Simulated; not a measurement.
All-electron atom: Si in [Ne] 3s2 3p2. Calculated with a radial shooting solver on a logarithmic mesh with Libxc functionals: Dirac Kohn-Sham, revPBE, spin-unpolarised, spherical densities, finite nucleus; open shells fill j = l - 1/2 first; Fermi nuclear charge, rms radius 3.1224 fm.

Normalised radial functions P(r) = r R(r) (large component), r in bohr:

```
   r/bohr * 3p1/2 (the largest magnitude, 0.626, reaches the edge; | marks zero)
 0.005202                             *
 0.005913                             *
  0.00672                             *
 0.007577                             *
 0.008611                             *
 0.009787                             *
  0.01104                             *
  0.01254                             *
  0.01425                             *
   0.0162                             *
  0.01827                             *
  0.02076                             *
   0.0236                             *
   0.0266                             |*
  0.03024                             |*
  0.03437                             |*
  0.03906                             |*
  0.04404                             |*
  0.05005                             | *
  0.05689                             | *
  0.06414                             | *
   0.0729                             |  *
  0.08285                             |  *
  0.09417                             |   *
   0.1062                             |    *
   0.1207                             |     *
   0.1372                             |     *
   0.1546                             |      *
   0.1758                             |       *
   0.1998                             |        *
    0.227                             |         *
    0.256                             |          *
   0.2909                             |          *
   0.3307                             |          *
   0.3728                             |          *
   0.4237                             |         *
   0.4816                             |       *
   0.5473                             |     *
   0.6171                             |   *
   0.7014                             |*
   0.7972                          *  |
   0.8988                      *      |
    1.022                  *          |
    1.161              *              |
     1.32          *                  |
    1.488       *                     |
    1.691    *                        |
    1.922  *                          |
    2.167  *                          |
    2.463   *                         |
    2.799    *                        |
    3.181       *                     |
    3.587          *                  |
    4.077              *              |
    4.634                 *           |
    5.224                    *        |
    5.938                      *      |
    6.749                         *   |
     7.67                          *  |
    8.648                           * |
    9.829                            *|
```

3p1/2: eigenvalue -4.069 eV, 1 radial node at r = 0.716 bohr, <r> = 2.79 bohr, 90 % of the charge inside 4.44 bohr.

Timing: the calculation behind this needed 0.07 s (wall time) on one thread of AMD EPYC 7R43. The host was shared, so the time is rough.
